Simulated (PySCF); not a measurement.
**Core levels of `F[BH][BiH2]`, BBiFH3**

Mapped SMILES: `[F:1][BH:2][BiH2:3]`. Hydrogens are named by the atom that carries them.

Level of theory for the core levels: PBE0/pcJ-1 (dyall-v2z on Bi), no solvent, Gaussian nuclear model, structure from PBE0-D3(BJ)/def2-SVP (PySCF 2.14 with density-fitted X2C routines).

Spinor energies are not binding energies: they lack relaxation and carry the functional's self-interaction error, while the splittings of deep shells compare well with spectra.

Task: List the spinor energies −ε of Bi3 between 25 eV and 9 keV with their spin–orbit splittings (2c X2C, spin–orbit coupling included (SNSO)).

Result: 
```json
{"shell": "3s", "−ε (eV)": "3949.8", "splitting (eV)": ""}
{"shell": "3p1/2", "−ε (eV)": "3659.6", "splitting (eV)": "520.24"}
{"shell": "3p3/2", "−ε (eV)": "3139.4", "splitting (eV)": ""}
{"shell": "3d3/2", "−ε (eV)": "2664.7", "splitting (eV)": "110.27"}
{"shell": "3d5/2", "−ε (eV)": "2554.4", "splitting (eV)": ""}
{"shell": "4s", "−ε (eV)": "916.3", "splitting (eV)": ""}
{"shell": "4p1/2", "−ε (eV)": "789.7", "splitting (eV)": "128.79"}
{"shell": "4p3/2", "−ε (eV)": "660.9", "splitting (eV)": ""}
{"shell": "4d3/2", "−ε (eV)": "454.7", "splitting (eV)": "24.35"}
{"shell": "4d5/2", "−ε (eV)": "430.4", "splitting (eV)": ""}
{"shell": "4f5/2", "−ε (eV)": "160.97", "splitting (eV)": "5.50"}
{"shell": "4f7/2", "−ε (eV)": "155.48", "splitting (eV)": ""}
{"shell": "5s", "−ε (eV)": "162.81", "splitting (eV)": ""}
{"shell": "5p1/2", "−ε (eV)": "118.36", "splitting (eV)": "24.82"}
{"shell": "5p3/2", "−ε (eV)": "93.54", "splitting (eV)": ""}
{"shell": "5d3/2", "−ε (eV)": "30.83", "splitting (eV)": "3.10"}
{"shell": "5d5/2", "−ε (eV)": "27.73", "splitting (eV)": ""}
```

Task: What binding energies does ΔSCF with one localised hole give?

Result: 
```csv
atom,line,binding energy (eV),−ε less binding energy (eV),partner line (eV)
Bi3,4f7/2,162.68,-7.21,4f5/2 168.18
```

−ε falls short of the binding energy where the functional's self-interaction lifts the orbital by more than relaxation lowers the ion. The partner line adds the orbital splitting. Absolute values are off by a few eV, shifts between compounds are better.

Time and hardware: the PySCF run behind this (6 atoms in its input) took 2.5 min (wall time) on one thread of Arm Neoverse V2, with a peak memory of 1.2 GiB. The host was shared with other jobs, which can slow a run.
